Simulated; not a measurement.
Ge2C4. The state is a singlet with charge 0. Geometry r2SCAN-D4/def2-SVP; atoms count from 1.

```csv
atom,x (Å),y (Å),z (Å)
Ge1,-1.334,-0.222,0.531
Ge2,-0.265,-2.240,-0.598
C3,0.314,1.296,0.273
C4,1.001,-0.823,-0.717
C5,-0.799,1.586,0.870
C6,1.082,0.403,-0.359
```

The restricted singlet is unstable towards broken spin symmetry in Hartree–Fock (as tested in another run); at PBE0-D4/def2-TZVP this wasn't settled. Another isomer (singlet) lies 0.47 eV lower at PBE0-D4/def2-TZVP; other spin states weren't run for this one.

Q: Estimate the Mulliken populations from the PBE0/def2-TZVP orbitals of the program.

A: 
```json
{"atom": "Ge1", "charge (e)": "0.24"}
{"atom": "Ge2", "charge (e)": "0.07"}
{"atom": "C3", "charge (e)": "0.10"}
{"atom": "C4", "charge (e)": "-0.14"}
{"atom": "C5", "charge (e)": "-0.30"}
{"atom": "C6", "charge (e)": "0.03"}
```
Mulliken values and Mayer orders depend strongly on the basis.

Q: And the Mayer bond orders between bonded heavy atoms (over 0.3)?

A: Ge1–Ge2 1.10 (2.55 Å); Ge1–C5 1.05 (1.92 Å); Ge2–C4 1.10 (1.90 Å); C3–C5 1.78 (1.30 Å); C3–C6 1.43 (1.34 Å); C4–C6 2.14 (1.28 Å).
